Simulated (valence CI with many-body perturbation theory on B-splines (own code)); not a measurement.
## E1 line list for Og¹¹³⁺

Computed by valence CI with perturbative core correlation (CI+MBPT): three valence electrons over a frozen Dirac-Fock core [He], radial functions for each j: 11 s, 11 p, 9 d, 7 f, 5 g, 2 h, 1 i, with the one-electron correlation potential Σ1 (screened to all orders), the two-electron term Σ2, the three-electron term Σ3, Breit, model QED; selected single and double excitations, second order for the rest (own B-spline code, finite nucleus).

The last digits are not significant, and no measured levels were compared; by estimate large intervals hold to a few tenths of a per cent, small ones and those within an open d or f shell to about a per cent. The start configuration was taken from a lighter ion of the sequence.

Lines 151 to 200 of 292 in falling wavelength, among levels below 426280 × 10³ cm⁻¹, chosen from the strongest by gf and those to the six lowest levels. Wavelengths and rates use the calculated energies. Electric multipoles are in the length gauge, E1 and E2 with the static RPA response of the core. Weak lines are less certain than strong ones. Lines between different terms over intervals too small for the method are left out, as are lines whose strength nearly cancels. The highest levels of a list are the least certain.

Levels are named by their leading jj configuration (3d3/2^4 stands for four electrons in 3d with j = 3/2), which in mixed levels can hold well under half, so a name can repeat and another be missing. Letters in brackets count levels of one name in rising energy.

```
λ vac (Å)                       Upper                       Lower   A (s⁻¹)  S (a.u.) with core polarisation  S without
   0.7747          (2s 2p3/2^2) J=1/2          (2s^2 2p3/2) J=3/2  1.87e+15                         8.58e-04   8.59e-04
   0.7744          (2s 2p3/2^2) J=3/2          (2s^2 2p3/2) J=3/2  3.66e+15                         3.35e-03   3.36e-03
   0.7741     (2s 2p3/2 3s) J=3/2 [b]             (2s^2 3s) J=1/2  2.23e+15                         2.05e-03   2.05e-03
   0.7738       (2p1/2 2p3/2^2) J=3/2  (2s 2p1/2 2p3/2) J=3/2 [a]  1.80e+15                         1.64e-03   1.65e-03
   0.7736       (2p1/2 2p3/2^2) J=5/2  (2s 2p1/2 2p3/2) J=3/2 [a]  6.07e+13                         8.32e-05   8.32e-05
   0.7680             (2p3/2^3) J=3/2          (2s 2p3/2^2) J=5/2  9.73e+14                         8.70e-04   8.71e-04
   0.5953          (2s^2 3p1/2) J=1/2  (2s 2p1/2 2p3/2) J=3/2 [b]  2.46e+14                         5.12e-05   5.12e-05
   0.5936     (2s 2p1/2 3s) J=1/2 [a]  (2s 2p1/2 2p3/2) J=3/2 [b]  8.55e+13                         1.77e-05   1.77e-05
   0.5931         (2s 2p1/2 3s) J=3/2  (2s 2p1/2 2p3/2) J=3/2 [b]  4.65e+14                         1.92e-04   1.92e-04
   0.5922  (2p1/2 2p3/2 3s) J=3/2 [b]       (2p1/2 2p3/2^2) J=1/2  8.70e+14                         3.57e-04   3.56e-04
   0.5920     (2s 2p3/2 3s) J=3/2 [a]          (2s 2p3/2^2) J=1/2  1.01e+15                         4.14e-04   4.14e-04
   0.5910          (2p1/2^2 3s) J=1/2       (2p1/2^2 2p3/2) J=3/2  2.97e+15                         6.05e-04   6.05e-04
   0.5900     (2s 2p1/2 3s) J=1/2 [b]  (2s 2p1/2 2p3/2) J=3/2 [b]  1.71e+15                         3.46e-04   3.46e-04
   0.5897          (2s^2 3p1/2) J=1/2  (2s 2p1/2 2p3/2) J=3/2 [a]  1.64e+14                         3.33e-05   3.33e-05
   0.5893      (2p1/2 2p3/2 3s) J=5/2       (2p1/2 2p3/2^2) J=5/2  1.40e+15                         8.45e-04   8.45e-04
   0.5892  (2p1/2 2p3/2 3s) J=3/2 [a]       (2p1/2 2p3/2^2) J=3/2  1.48e+15                         6.00e-04   5.99e-04
   0.5885  (2p1/2 2p3/2 3s) J=3/2 [b]       (2p1/2 2p3/2^2) J=5/2  2.02e+15                         8.13e-04   8.13e-04
   0.5883      (2p1/2 2p3/2 3s) J=1/2       (2p1/2 2p3/2^2) J=3/2  2.03e+15                         4.09e-04   4.09e-04
   0.5883         (2s 2p3/2 3s) J=1/2          (2s 2p3/2^2) J=3/2  2.54e+15                         5.11e-04   5.11e-04
   0.5882         (2s 2p1/2 3s) J=3/2      (2s 2p1/2 2p3/2) J=5/2  2.31e+15                         9.27e-04   9.27e-04
   0.5880     (2s 2p1/2 3s) J=1/2 [a]  (2s 2p1/2 2p3/2) J=3/2 [a]  2.50e+15                         5.02e-04   5.01e-04
   0.5877             (2s^2 3s) J=1/2          (2s^2 2p3/2) J=3/2  3.00e+15                         6.00e-04   6.00e-04
   0.5875         (2s 2p3/2 3s) J=5/2          (2s 2p3/2^2) J=5/2  1.44e+15                         8.66e-04   8.66e-04
   0.5875     (2s 2p3/2 3s) J=3/2 [b]          (2s 2p3/2^2) J=3/2  1.34e+15                         5.35e-04   5.35e-04
   0.5875         (2s 2p1/2 3s) J=3/2  (2s 2p1/2 2p3/2) J=3/2 [a]  2.07e+14                         8.30e-05   8.30e-05
   0.5856     (2s 2p3/2 3s) J=3/2 [a]          (2s 2p3/2^2) J=5/2  2.31e+15                         9.16e-04   9.16e-04
   0.5766  (2s 2p1/2 3p1/2) J=1/2 [b]          (2s^2 2p3/2) J=3/2  4.54e+13                         8.60e-06   8.60e-06
   0.4831  (2s 2p1/2 3d3/2) J=3/2 [a]  (2s 2p1/2 2p3/2) J=3/2 [b]  8.03e+14                         1.79e-04   1.79e-04
   0.4827      (2s 2p1/2 3d3/2) J=5/2  (2s 2p1/2 2p3/2) J=3/2 [b]  1.71e+14                         5.68e-05   5.68e-05
   0.4823  (2s 2p1/2 3d3/2) J=3/2 [b]  (2s 2p1/2 2p3/2) J=3/2 [b]  3.76e+14                         8.32e-05   8.32e-05
   0.4822       (2p1/2^2 3d3/2) J=3/2       (2p1/2^2 2p3/2) J=3/2  1.76e+15                         3.91e-04   3.91e-04
   0.4821      (2s 2p1/2 3d3/2) J=1/2  (2s 2p1/2 2p3/2) J=3/2 [b]  5.33e+14                         5.89e-05   5.89e-05
   0.4799  (2s 2p1/2 3d3/2) J=3/2 [a]      (2s 2p1/2 2p3/2) J=5/2  2.68e+13                         5.84e-06   5.84e-06
   0.4794      (2s 2p1/2 3d3/2) J=5/2      (2s 2p1/2 2p3/2) J=5/2  1.56e+15                         5.09e-04   5.09e-04
   0.4794  (2s 2p1/2 3d3/2) J=3/2 [a]  (2s 2p1/2 2p3/2) J=3/2 [a]  9.17e+14                         2.00e-04   2.00e-04
   0.4791  (2s 2p1/2 3d3/2) J=3/2 [b]      (2s 2p1/2 2p3/2) J=5/2  4.05e+14                         8.80e-05   8.80e-05
   0.4789      (2s 2p1/2 3d3/2) J=5/2  (2s 2p1/2 2p3/2) J=3/2 [a]  9.46e+13                         3.08e-05   3.08e-05
   0.4789          (2s^2 3d3/2) J=3/2          (2s^2 2p3/2) J=3/2  1.74e+15                         3.78e-04   3.78e-04
   0.4786  (2s 2p1/2 3d3/2) J=3/2 [b]  (2s 2p1/2 2p3/2) J=3/2 [a]  6.75e+14                         1.46e-04   1.46e-04
   0.4784      (2s 2p1/2 3d3/2) J=1/2  (2s 2p1/2 2p3/2) J=3/2 [a]  2.47e+14                         2.67e-05   2.67e-05
   0.4769  (2s 2p1/2 3p3/2) J=3/2 [b]          (2s^2 2p3/2) J=3/2  5.68e+13                         1.22e-05   1.22e-05
   0.4672  (2s 2p1/2 3d5/2) J=5/2 [a]  (2s 2p1/2 2p3/2) J=3/2 [b]  9.77e+14                         2.95e-04   2.95e-04
   0.4665      (2s 2p1/2 3d5/2) J=3/2      (2s 2p1/2 2p3/2) J=1/2  8.07e+15                         1.62e-03   1.62e-03
   0.4665  (2s 2p1/2 3d5/2) J=5/2 [b]  (2s 2p1/2 2p3/2) J=3/2 [b]  8.55e+15                         2.57e-03   2.57e-03
   0.4663      (2s 2p1/2 3d5/2) J=3/2  (2s 2p1/2 2p3/2) J=3/2 [b]  1.80e+15                         3.61e-04   3.61e-04
   0.4663       (2p1/2^2 3d5/2) J=5/2       (2p1/2^2 2p3/2) J=3/2  1.06e+16                         3.19e-03   3.19e-03
   0.4642  (2s 2p1/2 3d5/2) J=5/2 [a]      (2s 2p1/2 2p3/2) J=5/2  1.63e+14                         4.83e-05   4.83e-05
   0.4638      (2s 2p1/2 3d5/2) J=7/2      (2s 2p1/2 2p3/2) J=5/2  1.07e+16                         4.23e-03   4.23e-03
   0.4638  (2s 2p1/2 3d5/2) J=5/2 [a]  (2s 2p1/2 2p3/2) J=3/2 [a]  9.65e+15                         2.85e-03   2.85e-03
   0.4634  (2s 2p1/2 3d5/2) J=5/2 [b]      (2s 2p1/2 2p3/2) J=5/2  1.52e+15                         4.48e-04   4.48e-04
```

The calculation behind this needed 1.8 min of wall time on one thread of Arm Neoverse V1. The host was shared with other jobs, which can slow a run.
